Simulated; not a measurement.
Isolated molecules relaxed with PBE0-D4/def2-TZVP; ΔE leaves out vibrations. CCSD(T)/CBS adds triple-zeta CCSD(T) − MP2 to the extrapolated MP2 energy (def2 sets, frozen cores). Functionals use def2-TZVPP. B3LYP here is the variant with VWN-RPA as its local correlation; programs differ in this. Elements past krypton have def2 core potentials. For Ga, Sn outer-core shells are correlated without core-valence functions, which leaves a few kJ/mol of doubt a bond. Scalar relativity is left out up to krypton. One conformer a species, not always the lowest.

`C[N](C)[SnH2][OH]` + `[Cl][GaH][Cl]` → `[CH3][Ga]([Cl])[Cl]` + `C[NH][SnH2][OH]`  (formal exchange of groups at a C–N bond)

Is it downhill or uphill in electronic energy at CCSD(T)/CBS, and by how much? (An estimate is asked.)

The calculation gave: Downhill: ΔE = -18.4 kcal/mol.

What do these levels give: PBE0-D4, B3LYP-D4, ωB97X-V, ωB97M-V, B2PLYP, r2SCAN, HF/def2-TZVPP, MP2/def2-TZVPP, HF/def2-QZVPP, SCS-MP2/def2-QZVPP, HF/CBS(def2), MP2/CBS(def2)? (Estimate.)

The program gave: PBE0-D4 -17.4, B3LYP-D4 -17.3, ωB97X-V -16.9, ωB97M-V -17.6, B2PLYP -18.3, r2SCAN -18.0, HF/def2-TZVPP -17.2, MP2/def2-TZVPP -18.7, HF/def2-QZVPP -17.0, SCS-MP2/def2-QZVPP -18.2, HF/CBS(def2) -16.9, MP2/CBS(def2) -19.3 kcal/mol.

Largest T1 diagnostic among the species: 0.013.

The D4 term adds +1.0 kcal/mol with B3LYP and +0.5 kcal/mol with PBE0; it sums over pairs of atoms, weighted by their polarisabilities, and B3LYP, whose exchange is more repulsive, gets the larger term.

Wall-clock times of runs on species here (4 to 14 atoms): PBE0-D4/def2-TZVPP single point (4 runs), 1.8 to 3.7 s each on 2 to 4 threads, plus one NVIDIA H100 GPU for one of the runs; PBE0-D4/def2-TZVP vibrational analysis (2 runs), 53 to 87 s each on 2 to 4 threads. They ran on AMD EPYC 7R13 or Arm Neoverse V1 (where recorded). Some hosts and some GPUs were shared, and the program was a development build.
